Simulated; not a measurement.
Species: neutral lawrencium. Configuration: [Hg] 5f14 6p5.75 7s2 7p1 6d0.25 (fractional occupations, a model configuration). All-electron calculation, Dirac Kohn-Sham, B86b exchange with PBE correlation, spin-unpolarised, spherical densities, finite nucleus; open shells are shared between the two j in proportion to 2j + 1; Fermi nuclear charge, rms radius 5.95 fm (estimated from 0.836 A^(1/3) + 0.57 fm). Program: a radial shooting solver on a logarithmic mesh with Libxc functionals.

X-ray form factor f0, the Fourier transform of the density (f0(0) = 103):

sin(theta)/lambda (1/angstrom)  f0 (electrons)
0.05                                   101.281
0.1                                     97.480
0.15                                    93.040
0.2                                     88.373
0.25                                    83.612
0.3                                     78.891
0.4                                     70.096
0.5                                     62.624
0.6                                     56.488
0.8                                     47.230
1                                       40.569
1.25                                    34.311
1.5                                     29.300
2                                       21.529

The calculation behind this needed 0.38 s on one thread (processor not recorded).
